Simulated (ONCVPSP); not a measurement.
## uranium (U), ONCV: configuration errors across variants

uranium (U), optimised norm-conserving Vanderbilt (ONCV), made with ONCVPSP 4.0.1 (LDA (Perdew-Zunger), scalar-relativistic). Core [Xe] 4f14 5d10, reference 5f3 6s2 6p6 6d1.5 7s1.5. Waves: 6s+7s: rc 2.60 bohr, ncon 3, nbas 7, qcut 5.7 1/bohr, 2 projectors; 6p: rc 2.70 bohr, ncon 4, nbas 7, qcut 5.8 1/bohr, 1 projector; 6d: rc 4.00 bohr, ncon 4, nbas 8, qcut 3.2 1/bohr, 1 projector; 5f: rc 1.40 bohr, ncon 3, nbas 8, qcut 8.5 1/bohr, 2 projectors, debl 2.3 Ha. Local part: polynomial inside 1.00 bohr (lpopt 5, dvloc0 4 Ha). Core correction: polynomial model core, fcfact 0.7.

All-electron excitation energies from the reference (eV): (1) 5f3 6s2 6p6 6d1 7s2 -0.984; (2) 5f3 6s2 6p6 6d1 7s1 5.947; (3) 5f3 6s2 6p6 6d1 7s0 18.293; (4) 5f4 6s2 6p6 6d0 7s2 -1.082.

A true bound ghost makes a file unfit for plane-wave use even where its test errors are small: the radial tests pick states by their node count and pass the ghost by.

Errors AE − PS in meV (a dash: test not solved or not reliable):

```tsv
change	(1)	(2)	(3)	(4)	bound ghosts	GHOST(+) flags above zero
base	+1.0	-2.1	-11	-110	s, p, d	none
s: nbas 8	+0.9	-2.2	-11	-110	s, p, d	none
d: ncon 5, nbas 9	+0.4	-2.7	-10	-97	s, p, d	none
core correction Teter function fitted to the true core (icmod 2), fcfact 0.4	+1.0	-2.1	-11	-108	s, p, d	none
d: nproj 3	+1.0	-1.5	-8.0	-110	s, p, d	none
f: rc 1.36	+1.0	-2.1	-11	-112	s, p, d	none
```

Q: Give the same row for: local potential polynomial inside 1.00 bohr (lpopt 5, dvloc0 1 Ha).

A: +1.0, -2.0, -11, -104; bound ghosts: s, p, d; GHOST(+) flags above zero: none.

Time and hardware: 7 timed runs behind this needed 6.4 to 9.2 s of wall time each (median 7.6 s), on one thread (processor not recorded).
